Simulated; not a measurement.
The numbers below are computed, except where a source is named.
Task: These are the eigenvalues of the occupied orbitals of an atom or ion with whole-number occupations (eV). Code: a radial shooting solver on a logarithmic mesh with Libxc functionals. Model: scalar-relativistic Kohn-Sham, PBEsol, spin-polarised, spherical densities, finite nucleus; Fermi nuclear charge, rms radius of each element as measured or else 0.836 A^(1/3) + 0.57 fm.

| orbital | eigenvalue |
|---|---|
| 1s up | -157088.1 |
| 1s down | -157087.9 |
| 2s up | -33459.19 |
| 2s down | -33454.22 |
| 2p up | -27211.15 |
| 2p down | -27206.62 |
| 3s up | -11161.15 |
| 3s down | -11158.25 |
| 3p up | -9454.947 |
| 3p down | -9451.791 |
| 3d up | -8257.598 |
| 3d down | -8253.097 |
| 4s up | -5096.171 |
| 4s down | -5084.832 |
| 4p up | -4483.436 |
| 4p down | -4472.330 |
| 4d up | -4009.252 |
| 4d down | -3998.035 |

Which element is it, and in what charge state? The configuration may be excited. Open shells, if any, are filled with parallel spins first.

Result: Z = 103, lawrencium, charge +60: Lr60+ in [Kr] 4d7. The list shows which subshells hold electrons but not how many an open one holds; the 1s level, -5772.9 hartree, gives Z - s = 107.5 by -(Z - s)^2/2, which with screening and relativity narrows Z to a few neighbours, and the depths of the outer levels then fix element, charge and occupations together.

Run time: the calculation behind this took 0.2 s of wall time on one thread (processor not recorded).
